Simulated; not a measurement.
Reactions of CH₈NPSi (`NC[SiH2]P`).

Gas-phase electronic energies from the program, PBE0-D4/def2-TZVP geometries. CCSD(T)/CBS is the MP2 limit (def2-TZVPP, def2-QZVPP) plus CCSD(T) − MP2 in def2-TZVPP, frozen cores. This one scheme is used for every species. DFT in def2-TZVPP. B3LYP here is the variant with VWN-RPA as its local correlation; programs differ in this. For Ga outer-core shells are correlated without core-valence functions, which leaves a few kJ/mol of doubt a bond. Scalar relativity is left out up to krypton. Each species was taken in one conformer, which may not be the lowest. Close contacts that the SMILES don't draw, and that count in the energies: Ga···N 2.54 Å in `C[CH](N)[GaH2]`.

```
                                                    reaction  PBE0-D4 (kJ/mol)  B3LYP-D4 (kJ/mol)  B2PLYP (kJ/mol)
         `NC[SiH2]P` + `[SiH3]Cl` → `NC[SiH2][SiH2]Cl` + PH₃                17                 18               22
             `NC[SiH2]P` + `CCCC#N` → `N#C[SiH2]P` + `CCCCN`               -11                -16              -19
                   `NC[SiH2]P` + `OBS` → `NC[SiH2]O` + `PBS`                30                 26               23
`NC[SiH2]P` + `C[CH](N)[GaH2]` → `P[SiH2][GaH2]` + `CC(N)CN`               -48                -41              -42
```

**Question.** Give the CCSD(T)/CBS values in the same order. (Best estimate.)

**Answer.** The program gave: 22, -22, 23, -40 kJ/mol.

Largest T1 diagnostic: 0.016, for `PBS`.

Wall-clock times of runs on species here (4 to 16 atoms): PBE0-D4/def2-TZVPP single point (13 runs), 0.65 to 7 s each on 2 to 4 threads; PBE0-D4/def2-TZVP vibrational analysis (11 runs), 8.5 s to 2.5 min each on 2 to 4 threads, plus one NVIDIA H100 GPU for one of the runs. They ran on various AMD EPYC, Arm Neoverse and Intel Xeon processors (where recorded). Some hosts and some GPUs were shared with other jobs. The program was a development build.
